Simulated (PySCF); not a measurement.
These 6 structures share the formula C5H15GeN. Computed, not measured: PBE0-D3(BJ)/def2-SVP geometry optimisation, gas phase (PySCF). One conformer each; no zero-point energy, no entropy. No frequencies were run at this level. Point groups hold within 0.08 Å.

**Question.** Rank from lowest to highest electronic energy at this level (kcal/mol).
A. `[CH3:1][NH:2][GeH2:3][C:4]([CH3:5])([CH3:6])[CH3:7]` with C1–N2–Ge3–C4 165°
B. `[CH3:1][CH:2]([CH3:3])[CH2:4][N:5]([CH3:6])[GeH3:7]` with C1–C2–C4–N5 60°, C2–C4–N5–C6 -165°
C. `[CH3:1][CH2:2][CH2:3][CH2:4][CH2:5][NH:6][GeH3:7]` with C1–C2–C3–C4 180°, C2–C3–C4–C5 180°, C3–C4–C5–N6 -179°, C4–C5–N6–Ge7 162°
D. `[CH3:1][CH:2]([CH3:3])[GeH2:4][N:5]([CH3:6])[CH3:7]` with C1–C2–Ge4–N5 -53°, C2–Ge4–N5–C6 -58°
E. `[CH3:1][CH2:2][CH2:3][CH2:4][N:5]([CH3:6])[GeH3:7]` with C1–C2–C3–C4 179°, C2–C3–C4–N5 174°, C3–C4–N5–C6 -172°
F. `[CH3:1][CH2:2][CH2:3][GeH2:4][N:5]([CH3:6])[CH3:7]` with C1–C2–C3–Ge4 -178°, C2–C3–Ge4–N5 55°, C3–Ge4–N5–C6 56°

**Answer.** A (0.0), C (2.6), F (4.6), D (5.4), B (7.5), E (9.1).

As drawn, the lowest has an N–H bond, which the highest lacks. Neighbours under 2.5 kcal/mol apart (CCCCC[NH][GeH3] and CC[CH2][GeH2][N](C)C; CC[CH2][GeH2][N](C)C and C[CH](C)[GeH2][N](C)C; C[CH](C)[GeH2][N](C)C and CC(C)C[N](C)[GeH3]; CC(C)C[N](C)[GeH3] and CCCC[N](C)[GeH3]) can change places with a better method, another conformer or zero-point energy.

```tsv
SMILES	E (Eh)	E rel (kcal/mol)	dipole (D)	point group	A, B, C (MHz)
C[NH][GeH2][C](C)(C)C	-2330.31876	0.0	0.74	C1	3084, 1115, 1023
CCCCC[NH][GeH3]	-2330.31461	2.6	0.85	C1	10841, 371.2, 366.1
CC[CH2][GeH2][N](C)C	-2330.31141	4.6	0.47	C1	2627, 1000, 837.6
C[CH](C)[GeH2][N](C)C	-2330.31009	5.4	0.51	C1	3020, 1127, 981.6
CC(C)C[N](C)[GeH3]	-2330.30685	7.5	0.44	C1	2532, 982.6, 844.9
CCCC[N](C)[GeH3]	-2330.30433	9.1	0.55	C1	2846, 761.7, 621.2
```

**Question.** How do the relative energies change in single points at PBE0/pcSseg-1 (no added dispersion term) on the same geometries?

**Answer.** 
```csv
SMILES,PBE0-D3(BJ)/def2-SVP (kcal/mol),PBE0/pcSseg-1 (kcal/mol),shift
C[NH][GeH2][C](C)(C)C,0.0,0.0,0.0
CCCCC[NH][GeH3],2.6,2.6,0.0
CC[CH2][GeH2][N](C)C,4.6,4.6,0.0
C[CH](C)[GeH2][N](C)C,5.4,5.7,+0.3
CC(C)C[N](C)[GeH3],7.5,8.5,+1.0
CCCC[N](C)[GeH3],9.1,9.8,+0.7
```

Each column counts from its own lowest isomer. The order is unchanged; the largest shift is 1.0 kcal/mol.

Wall-clock times with 22 atoms in the input: PBE0/pcSseg-1 NMR shielding (6 runs), 39 to 98 s each; PBE0-D3(BJ)/def2-SVP geometry optimisation (6 runs), 2.6 to 4.5 min each. They ran on one thread of various Arm Neoverse and Intel Xeon processors. This isn't a like-for-like benchmark. The hosts were shared with other jobs, which can slow a run.
